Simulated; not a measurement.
Question: Coulomb parameter of the 5d shell of the tantalum ion Ta+ in the model configuration [Xe] 4f14 5d2 6s1 6p1, as a second difference U = [E(n + 1) + E(n - 1) - 2 E(n)] / (1)^2 with all orbitals relaxed. "Bare": the charge of the atom changes with n. "Screened": the 6p shell takes up the change at fixed total charge, which measures U(5d,5d) + U(6p,6p) - 2 U(5d,6p). Calculated with a radial shooting solver on a logarithmic mesh with Libxc functionals: Dirac Kohn-Sham, LDA (Slater exchange, Perdew-Wang correlation), spin-unpolarised, spherical densities, point nucleus; open shells are shared between the two j in proportion to 2j + 1. Estimate both.

Answer: U(bare) = 9.391 eV, U(screened by 6p) = 1.702 eV, against the Slater integral F0(5d,5d) = 12.308 eV with frozen orbitals.

Timing: 5 timed runs behind this took 0.21 to 0.24 s of wall time each (median 0.22 s), on one thread (processor not recorded).
